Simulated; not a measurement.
All-electron atom: Fr XVII in [Xe] 4f14 5d1 6s2 (not the ground configuration). Calculated with a radial shooting solver on a logarithmic mesh with Libxc functionals: scalar-relativistic Kohn-Sham, r2SCAN, spin-unpolarised, spherical densities, finite nucleus; meta-GGA in the generalised Kohn-Sham scheme; Fermi nuclear charge, rms radius 5.6951 fm.

Radial electron density D(r) = 4 pi r^2 rho(r):

| r (bohr) | D(r) (e/bohr) |
|---|---|
| 0.0007654 | 11.39 |
| 0.001021 | 17.04 |
| 0.001351 | 24.81 |
| 0.001802 | 35.78 |
| 0.002384 | 49.77 |
| 0.003179 | 67.48 |
| 0.004207 | 86.77 |
| 0.005566 | 105.4 |
| 0.007423 | 119.4 |
| 0.009822 | 123.6 |
| 0.0131 | 117.8 |
| 0.01733 | 109.8 |
| 0.02312 | 114.3 |
| 0.03059 | 138.5 |
| 0.04047 | 164.5 |
| 0.05398 | 161.2 |
| 0.07142 | 135.6 |
| 0.09526 | 138.3 |
| 0.126 | 159.7 |
| 0.1681 | 130.0 |
| 0.2224 | 93.61 |
| 0.2943 | 107.6 |
| 0.3925 | 93.87 |
| 0.5194 | 49.59 |
| 0.6927 | 26.91 |
| 0.9166 | 13.78 |
| 1.222 | 5.326 |
| 1.617 | 1.806 |
| 2.14 | 0.2210 |
| 2.854 | 0.004623 |

D(r) has 4 maxima, at r = 0.00951, 0.0456, 0.128, 0.321 bohr, and minima at 0.0188, 0.0812, 0.230 bohr, inside which lie 1.85, 10.90, 30.20 electrons.

The calculation behind this took 0.12 s (wall time) on one thread (processor not recorded).
